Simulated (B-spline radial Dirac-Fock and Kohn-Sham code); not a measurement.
# Elastic and transport cross sections of radium for electrons

Model: relativistic (Dirac) partial waves in the static field of the Dirac-Fock atom with Furness-McCarthy exchange, without polarisation or absorption potentials. Program: a radial B-spline solver. σ_tr1 and σ_tr2 weight the cross section with 1 − P₁ and 1 − P₂ of cos θ; "backward" is the share scattered beyond 90°.

| energy (eV) | σ (a₀²) | σ_tr1 (a₀²) | σ_tr2 (a₀²) | σ/σ_tr1 | backward (%) |
| --- | --- | --- | --- | --- | --- |
| 11100 | 4.24 | 0.161 | 0.249 | 26.4 | 1.1 |
| 11500 | ? | ? | ? | ? | ? |
| 12200 | 4.01 | 0.141 | 0.223 | 28.4 | 1.0 |
| 12900 | 3.87 | 0.130 | 0.208 | 29.8 | 0.98 |
| 13000 | 3.85 | 0.129 | 0.206 | 29.9 | 0.97 |
| 14900 | 3.55 | 0.106 | 0.175 | 33.5 | 0.85 |
| 20000 | 2.95 | 0.0692 | 0.121 | 42.7 | 0.63 |
| 23000 | 2.71 | 0.0564 | 0.101 | 48.0 | 0.54 |
| 25700 | 2.53 | 0.0479 | 0.0872 | 52.8 | 0.48 |
| 29500 | 2.32 | 0.0390 | 0.0726 | 59.3 | 0.42 |
| 29900 | 2.30 | 0.0383 | 0.0713 | 60.0 | 0.41 |

Problem. Fill in the row for 11.5 keV.

Solution. σ = 4.15 a₀², σ_tr1 = 0.153 a₀², σ_tr2 = 0.239 a₀², σ/σ_tr1 = 27.1, backward 1.1 %. The ratio σ/σ_tr1 is roughly the number of elastic collisions that randomise the direction.

Values without a named source are computed, but for edge energies of neutral atoms, which are taken from tables.
